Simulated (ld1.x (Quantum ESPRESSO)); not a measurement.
lawrencium (Lr) PAW: all-electron and pseudo phase curves

Lr (Z = 103), PAW, made with ld1.x (Quantum ESPRESSO) 7.5 (PBEsol, fully relativistic). Core [Rn] 5f14, reference 6d1 7s2 7p0. Waves: 7s (bound): rcut 2.55, rcutus 2.85 bohr; 7s channel at 2 Ry: rcut 2.55, rcutus 2.85 bohr; 7p (bound, empty): rcut 3.05, rcutus 3.80 bohr; 7p channel at 1 Ry: rcut 3.05, rcutus 3.80 bohr; 6d (bound): rcut 1.70, rcutus 2.35 bohr; 6d channel at 0.75 Ry: rcut 1.70, rcutus 2.35 bohr. Local part: all-electron potential smoothed inside 3.65 bohr (lloc = -1). Core correction: a·sin(br)/r model core, default radius (ld1.x builds one for every PAW set, though the input has nlcc=.false.). Augmentation charge: PSQ, inside the norm-conserving radii.

Open shells are filled in proportion to 2j + 1 (rel_dist='average').

The phase is arctan(r·u′/u) with u = r·R(r), unwrapped; energies in Ry, scanned from -2 to 5 Ry. A pole is an energy at which the radial function vanishes at the test radius. The pseudo phase is shifted by a multiple of π to meet the all-electron one at the reference energy, and phase errors are pseudo minus all-electron; the curves can meet again beyond the range given. Levels narrower than the energy grid can be missing from the lists of poles.

| channel | radius (bohr) | reference energy (Ry) | poles, all-electron | poles, pseudo | unbroken range about the reference energy with phases within 0.05 rad | phase error 1 Ry above the reference energy (rad) |
| --- | --- | --- | --- | --- | --- | --- |
| s | 4.09 | -0.38 | 0.07, 3.43 | 0.07, 3.42 | below 5.0 | -0.000 |
| p1/2 | 4.09 | -0.13 | 0.67, 4.21 | 0.67, 3.36 | below 2.0 | +0.000 |
| p3/2 | 4.09 | -0.07 | -1.89, 1.18 | 1.18, 2.43 | -1.8 to 1.9 | -0.000 |
| d3/2 | 4.09 | -0.13 | 0.08, 2.54 | 0.08, 2.54 | below 4.1 | +0.001 |
| d5/2 | 4.09 | -0.08 | 0.17, 2.68 | 0.17, 2.69 | below 4.3 | +0.001 |

The ghost test of this file was not conclusive.

Phases in the p1/2 channel:

```csv
E (Ry),all-electron,pseudo
-2.00,1.381,1.381
-1.52,1.345,1.345
-1.04,1.277,1.277
-0.56,1.081,1.081
-0.08,-0.528,-0.526
0.40,-1.462,-1.462
0.88,-1.627,-1.627
1.36,-1.749,-1.750
1.84,-2.009,-2.024
2.32,-3.690,-3.929
2.80,-4.463,-4.545
3.28,-4.607,-4.692
3.76,-4.671,-4.853
4.24,-4.715,-7.248
4.72,-4.752,-7.732
```

Timing: the run behind this took 3.5 s of wall time on one thread (processor not recorded).
